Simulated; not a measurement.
C2H5BO3, SMILES C1OB(O)OC1.

The structure is a stationary point at PBE0-D3(BJ)/def2-SVP. A frequency run showed that this geometry is not a minimum. Other conformers were not sampled.

Two levels are set side by side: PBE/def2-TZVPD and PBE0/def2-TZVPD. Energy differences of separate SCF runs at the same geometry; the states with an electron removed or added have multiplicity 2 and 2. Differences are taken from unrounded values.

```json
[
 {"quantity": "vertical ionisation energy (eV)", "PBE0": "10.24", "PBE": "9.77", "PBE minus PBE0": "-0.46"},
 {"quantity": "vertical singlet–triplet gap (eV)", "PBE0": "6.70", "PBE": "6.04", "PBE minus PBE0": "-0.67"}
]
```
